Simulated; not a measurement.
Charge is removed step by step from the 4d5/2 level of Rg, starting from [Kr] 4d(3/2: 4, 5/2: 6) 4f14 5s2 5p6 5d10 5f14 6s2 6p6 6d10 7s1. Method: Dirac Kohn-Sham, PBE, spin-unpolarised, spherical densities, finite nucleus; Fermi nuclear charge, rms radius 6.05 fm (estimated from 0.836 A^(1/3) + 0.57 fm); computed with a radial shooting solver on a logarithmic mesh with Libxc functionals.

removed (e)  E - E(0) (eV)  eigenvalue (eV)  E minus straight line (eV)
0                    0.000          -1437.9                       0.000
0.25                360.77          -1448.3                      -3.998
0.5                 724.17          -1459.0                      -5.359
0.75                1090.3          -1469.8                      -4.040
1                   1459.1          -1480.7                       0.000

Removing the whole electron costs 1459.1 eV by Delta-SCF, against 1437.9 eV from minus the eigenvalue at the starting occupation. Slater's transition state (half an electron removed) gives 1459.0 eV. Integrating minus the eigenvalue over the occupation (Janak's theorem) gives 1459.1 eV. The mean slope of the eigenvalue, de/dn, is 42.9 eV per electron.

Cost: 5 timed runs behind this needed 0.19 to 0.2 s of wall time each (median 0.19 s), on one thread (processor not recorded).
